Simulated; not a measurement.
The table gives one normalised radial function P(r) = r R(r) of Rf9+ in [Rn] 5f9 (r in bohr). All-electron calculation, scalar-relativistic Kohn-Sham, LDA (Slater exchange, Perdew-Wang correlation), spin-unpolarised, spherical densities, finite nucleus; Fermi nuclear charge, rms radius 5.95 fm (estimated from 0.836 A^(1/3) + 0.57 fm). Program: a radial shooting solver on a logarithmic mesh with Libxc functionals.

r              P
0.002309   0.3329
0.003079   0.3546
0.004107   0.3578
0.005477   0.3306
0.007247   0.2622
0.009666   0.1373
0.01289   -0.0446
0.01706   -0.2557
0.02275   -0.4497
0.03035   -0.5189
0.04047   -0.3515
0.05355    0.0624
0.07142    0.5598
0.09526    0.7120
0.126      0.2075
0.1681    -0.6906
0.2242    -0.9913
0.2991    -0.0729
0.3957     1.2388
0.5278     1.6879
0.7039     1.0841
0.9314     0.3881
1.242      0.0702
1.657      0.0058
2.21       0.0002
2.924      0.0000
3.9        0.0000

Which n and l does it have? It may be an empty orbital.

Answer. n = 5, l = 0: the number of nodes gives n - l - 1 = 4, the rise at small r (about r^(l+1), flatter next to the nucleus through relativity) gives l, and the extent must fit the shell. The curve is that of 5s. 5s: eigenvalue -679.47 eV, 4 radial nodes at r = 0.0121, 0.0517, 0.135, 0.304 bohr, <r> = 0.523 bohr, 90 % of the charge inside 0.736 bohr.

Time and hardware: the calculation behind this took 0.16 s of wall time on one thread (processor not recorded).
